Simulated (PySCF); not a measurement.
C4H12BN2, charge +1, singlet, at a GFN2-xTB geometry (a state made from the parent by changing its charge); WB97X/STO-3G (PySCF).

PySCF was given this input:
```python
from pyscf import gto, scf, dft

mol = gto.Mole()
mol.atom = '''
    C     2.01675886    0.23151168    1.38294083
    N     1.32234324   -0.02205322    0.12666687
    C     2.23379594   -0.30239981   -0.97578143
    B     0.00000000    0.00000000   -0.00000000
    N    -1.32234324    0.02205322   -0.12666687
    C    -2.08024947    1.21961586   -0.46748114
    C    -2.17030533   -1.14872773    0.06032174
    H     2.68147743    1.08821617    1.26584784
    H     1.30842488    0.43639747    2.18144032
    H     2.61577666   -0.63962242    1.65090944
    H     1.68350291   -0.48629500   -1.89484443
    H     2.90123465    0.54761311   -1.12243654
    H     2.83553388   -1.18022548   -0.73737493
    H    -2.63374307    1.05025871   -1.39185504
    H    -1.41814776    2.07140480   -0.59936580
    H    -2.79208370    1.43977688    0.32896425
    H    -1.57378004   -2.02150728    0.31276991
    H    -2.72492761   -1.34776757   -0.85743715
    H    -2.88326824   -0.95824940    0.86338214
'''
mol.basis = 'sto-3g'
mol.charge = 1
mol.verbose = 4
mol.build()

mf = dft.RKS(mol)
mf.xc = 'wb97x'
mf.grids.atom_grid = (99, 590)
mf.grids.prune = None
mf.kernel()
```

Output, abridged:

```
PySCF version 2.14.0

[INPUT] verbose = 4
[INPUT] num. atoms = 19
[INPUT] num. electrons = 54
[INPUT] charge = 1
[INPUT] spin (= nelec alpha-beta = 2S) = 0
[INPUT] symmetry False subgroup None
[INPUT] Mole.unit = angstrom
[INPUT] Symbol           X                Y                Z      unit          X                Y                Z       unit  Magmom
[...]
nuclear repulsion = 297.814234432632
number of shells = 33
number of NR pGTOs = 141
number of NR cGTOs = 47
basis = sto-3g
ecp = {}

******** <class 'pyscf.dft.rks.RKS'> ********
method = RKS
initial guess = minao
damping factor = 0
level_shift factor = 0
DIIS = <class 'pyscf.scf.diis.CDIIS'>
diis_start_cycle = 1
diis_space = 8
diis_damp = 0
SCF conv_tol = 1e-09
SCF conv_tol_grad = None
SCF max_cycles = 50
direct_scf = True
direct_scf_tol = 1e-13
XC library pyscf.dft.libxc version 7.1.2
    S. Lehtola, C. Steigemann, M. J. T. Oliveira, and M. A. L. Marques,  SoftwareX 7, 1–5 (2018)
XC functionals = wb97x
    J.-D. Chai and M. Head-Gordon,  J. Chem. Phys. 128, 084106 (2008)
radial grids:
    Treutler-Ahlrichs [JCP 102, 346 (1995); DOI:10.1063/1.469408] (M4) radial grids

becke partition: Becke, JCP 88, 2547 (1988); DOI:10.1063/1.454033
pruning grids: None
grids dens level: 3
symmetrized grids: False
atomic radii adjust function: <function treutler_atomic_radii_adjust>
User specified grid scheme (99, 590)
small_rho_cutoff = 0
Set gradient conv threshold to 3.16228e-05
Initial guess from minao.
tot grids = 1109792
init E= -291.540102826869
[...]
cycle= 1 E= -290.167265160085  delta_E= 1.37  |g|= 0.309  |ddm|= 5.32
[...]
cycle= 2 E= -290.203280816273  delta_E= -0.036  |g|= 0.171  |ddm|= 0.678
[...]
cycle= 3 E= -290.210784910067  delta_E= -0.0075  |g|= 0.0336  |ddm|= 0.22
[...]
cycle= 4 E= -290.211373267464  delta_E= -0.000588  |g|= 0.0139  |ddm|= 0.0718
[...]
cycle= 5 E= -290.211444250197  delta_E= -7.1e-05  |g|= 0.00269  |ddm|= 0.0228
[...]
cycle= 6 E= -290.211448029572  delta_E= -3.78e-06  |g|= 0.00081  |ddm|= 0.00588
[...]
cycle= 7 E= -290.211448303032  delta_E= -2.73e-07  |g|= 4.52e-05  |ddm|= 0.00171
[...]
cycle= 8 E= -290.211448304671  delta_E= -1.64e-09  |g|= 4.2e-06  |ddm|= 0.000146
[...]
cycle= 9 E= -290.211448304684  delta_E= -1.32e-11  |g|= 5.83e-07  |ddm|= 1.04e-05
[...]
Extra cycle  E= -290.211448304685  delta_E= -1.36e-12  |g|= 2.78e-07  |ddm|= 1.34e-06
converged SCF energy = -290.211448304685
```
